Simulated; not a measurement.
Values are calculated unless marked as measured or tabulated.
Minus the highest occupied eigenvalue as an estimate of the ionisation energy, Ce20+ to Ce39+. The LB94 potential has the -1/r tail that LDA and GGA lack but no energy functional. Level of theory: non-relativistic Kohn-Sham, LB94 model potential, spin-polarised, spherical densities, point nucleus; open shells are filled with parallel spins first (spin-orbit coupling, left out, can overturn this in heavy ions); relativity is left out, which matters for an element this heavy (a radial shooting solver on a logarithmic mesh with Libxc functionals).

| species | configuration | HOMO | -e(HOMO) (eV) | <r> (bohr) | IE, NIST (eV) | kind |
|---|---|---|---|---|---|---|
| Ce20+ | [Kr] 4d2 | 4d up | 578.97 | 0.641 | 579 | theory |
| Ce21+ | [Kr] 4d1 | 4d up | 614.51 | 0.632 | 613 | theory |
| Ce22+ | [Kr] | 4p | 746.47 | 0.619 | 749 | theory |
| Ce23+ | [Ar] 3d10 4s2 4p5 | 4p down | 783.41 | 0.613 | 785 | theory |
| Ce24+ | [Ar] 3d10 4s2 4p4 | 4p down | 820.91 | 0.606 | 824 | theory |
| Ce25+ | [Ar] 3d10 4s2 4p3 | 4p up | 862.28 | 0.603 | 862 | theory |
| Ce26+ | [Ar] 3d10 4s2 4p2 | 4p up | 900.67 | 0.597 | 924 | theory |
| Ce27+ | [Ar] 3d10 4s2 4p1 | 4p up | 939.58 | 0.590 | 965 | theory |
| Ce28+ | [Ar] 3d10 4s2 | 4s | 1034.3 | 0.583 | 1060 | theory |
| Ce29+ | [Ar] 3d10 4s1 | 4s up | 1075.3 | 0.579 | 1103.5 | semi-emp. |
| Ce30+ | [Ar] 3d10 | 3d | 1906.0 | 0.247 | 1908 | theory |
| Ce31+ | [Ar] 3d9 | 3d down | 1994.9 | 0.244 | 1994 | theory |
| Ce32+ | [Ar] 3d8 | 3d down | 2085.2 | 0.241 | 2087 | theory |
| Ce33+ | [Ar] 3d7 | 3d down | 2176.7 | 0.239 | 2185 | theory |
| Ce34+ | [Ar] 3d6 | 3d down | 2269.3 | 0.236 | 2280 | theory |
| Ce35+ | [Ar] 3d5 | 3d up | 2383.4 | 0.233 | 2378 | theory |
| Ce36+ | [Ar] 3d4 | 3d up | 2480.3 | 0.231 | 2500 | theory |
| Ce37+ | [Ar] 3d3 | 3d up | 2578.5 | 0.229 | 2600 | theory |
| Ce38+ | [Ar] 3d2 | 3d up | 2677.8 | 0.226 | 2706 | theory |
| Ce39+ | [Ar] 3d1 | 3d up | 2778.2 | 0.224 | 2806 | theory |

Reference values: NIST Atomic Spectra Database (exp. = measured, semi-emp. = semi-empirical, theory = theoretical value adopted there). Relativity is left out here, which matters for elements this heavy. Open shells are spherical and high-spin; term and fine-structure splittings are not resolved. For the highly charged ions the gap to NIST does not measure LB94 alone. Relativity, which these runs lack, binds the s electron of Ce29+ more strongly by about 15 eV (Dirac minus Schroedinger energy of a one-electron ion with the same level; inner penetration adds to it), while NIST minus -e(HOMO) is 28.201 eV. Steps in the NIST column where removal passes from j = l + 1/2 to j = l - 1/2 have no counterpart in these runs.

Timing: 20 timed runs behind this took 0.07 to 0.12 s of wall time each (median 0.08 s), on one thread (processor not recorded).
